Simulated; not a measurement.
Program: an electronic-structure code.

The input (input.yaml):

```yaml
crystal:
  lattice:
    - [5.374012, 0.0, 0.0]
    - [2.687006, 4.654031, 0.0]
    - [0.0, 0.0, 18.387862]
  atoms:
    - { symbol: Rh, position: [0.1666667, 0.1666667, 0.0543837] }
    - { symbol: Rh, position: [0.6666667, 0.1666667, 0.0543837] }
    - { symbol: Rh, position: [0.1666667, 0.6666667, 0.0543837] }
    - { symbol: Rh, position: [0.6666667, 0.6666667, 0.0543837] }
    - { symbol: Rh, position: [-0.1666667, 0.3333333, 0.1736978] }
    - { symbol: Rh, position: [0.3333333, 0.3333333, 0.1736978] }
    - { symbol: Rh, position: [-0.1666667, 0.8333333, 0.1736978] }
    - { symbol: Rh, position: [0.3333333, 0.8333333, 0.1736978] }
    - { symbol: Rh, position: [0.0, 0.0, 0.2930119] }
    - { symbol: Rh, position: [0.5, 0.0, 0.2930119] }
    - { symbol: Rh, position: [0.0, 0.5, 0.2930119] }
    - { symbol: Rh, position: [0.5, 0.5, 0.2930119] }
    - { symbol: C, position: [0.2523389, 0.7367627, 0.5838458] }
    - { symbol: H, position: [0.0400952, 0.7885776, 0.5642677] }
    - { symbol: H, position: [0.4136758, 0.5246866, 0.5642677] }
    - { symbol: H, position: [0.3053061, 0.8965209, 0.5642677] }
    - { symbol: H, position: [0.2523389, 0.7367627, 0.6431241] }
basis:
  ecutwfc: 420.0
kpoints:
  mp_grid: { grid: [3, 3, 1] }
hamiltonian:
  xc: pbe
  dispersion: d3bj
scf:
  occupations: { method: fermi_dirac, width: 0.05 }
  lower_state_search: "off"
  max_iter: 5
md:
  timestep: 0.5
  n_steps: 25
  ensemble: nve
  initial_velocities: zero
  seed: 705354
  initial_site_velocities:
    - { site: 12, velocity: [0.01061, 0.0, -0.02915] }
    - { site: 13, velocity: [0.01061, 0.0, -0.02915] }
    - { site: 14, velocity: [0.01061, 0.0, -0.02915] }
    - { site: 15, velocity: [0.01061, 0.0, -0.02915] }
    - { site: 16, velocity: [0.01061, 0.0, -0.02915] }
  constraints: [{ sites: [0, 1, 2, 3] }]
```

Launched with:

```bash
$ dft run input.yaml --threads 4 --pin off --max-ram 10240MiB --backend cpu --events-out ev --progress --plain --runs-dir out
```

**Question.** Does this input run?

**Answer.** The run did not converge.

```
[...]
Error: did not converge after 5 iterations: dr2 = 1.47e-4 (threshold 1.70e-8), under the density mixer `msr1`, which `scf.mixing.algorithm: auto` chose by the deck's other keys (type `scf.mixing.algorithm: msr1` to keep it); raise `scf.max_iter`, which need not help a stalled SCF, or adjust the mixing (`scf.mixing`) or, under a smearing, its width (`scf.occupations.width`, in either direction: another width is another result); this run sums exchange and correlation on more points than the dense …
```

Run time: the PBE-D3(BJ) dynamics run behind this (17 atoms in its input) lasted 3.7 s of wall time on 4 threads of Intel Xeon Platinum 8375C (Ice Lake), with a peak memory of 1.3 GiB. The host was shared, and the program was a development build.
